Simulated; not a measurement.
Ideal-gas functions of FH4N2Si (`[NH][SiH](N)F`) radical at 298.15 K and 1 bar, from a frequency run at PBE0-D4/def2-TZVP.

Molar mass 79.13 g/mol, point group C1 (symmetry number 1), electronic degeneracy 2, moments of inertia 72.044, 80.632, 130.204 u Å². Harmonic wavenumbers (cm⁻¹, unscaled): 133, 209, 254, 272, 324, 340, 689, 723, 833, 856, 878, 903, 950, 1577, 2286, 3499, 3628, 3727.

Use S(trans) = R[1.5 ln M + 2.5 ln T − 1.1517]; rotational temperatures θ = 24.2544 K / I; S(rot) = R[ln(√π/σ · √(T³/θAθBθC)) + 1.5]; for each mode x = 1.438777 ν̃/T, S = R[x/(eˣ − 1) − ln(1 − e⁻ˣ)] and H = RT x/(eˣ − 1); 1 cm⁻¹ = 0.0119627 kJ/mol; R = 8.31446 J/(mol·K).

**Question.** By hand: the entropy, in J/(mol·K).

**Answer.** Translation 163.4. Rotation: θ = 0.3367, 0.3008, 0.1863 K, giving 104.8. Vibration, mode by mode: 12.14, 8.59, 7.12, 6.63, 5.40, 5.07, 1.34, 1.17, 0.76, 0.70, 0.64, 0.58, 0.48, 0.04, 0.00, 0.00, 0.00, 0.00, in all 50.6. Electronic 5.8. Sum 324.6 J/(mol·K).

**Question.** By hand: H − E and G − E in kJ/mol, counted from the electronic energy.

**Answer.** Zero-point energy ½ × 22081 × 0.0119627 = 132.1; thermal vibration 9.0; translation, rotation and pV give 4 RT = 9.9. H − E = 151.0 kJ/mol, and G − E = 151.0 − 298.15 × 324.6/1000 = 54.2 kJ/mol.

Vibration gives 16 % of the entropy, 12.1 J/(mol·K) of it from the mode under 150 cm⁻¹: soft modes count most, and the harmonic formula is weakest for them. The sum counts one conformer and one mirror image; others add a mixing term.

Wall-clock times of runs on this molecule (8 atoms): PBE0-D4/def2-TZVP relaxation, 1.8 min; PBE0-D4/def2-TZVP vibrational analysis, 3.8 min. They ran on 2 threads (processor not recorded). The program was a development build.
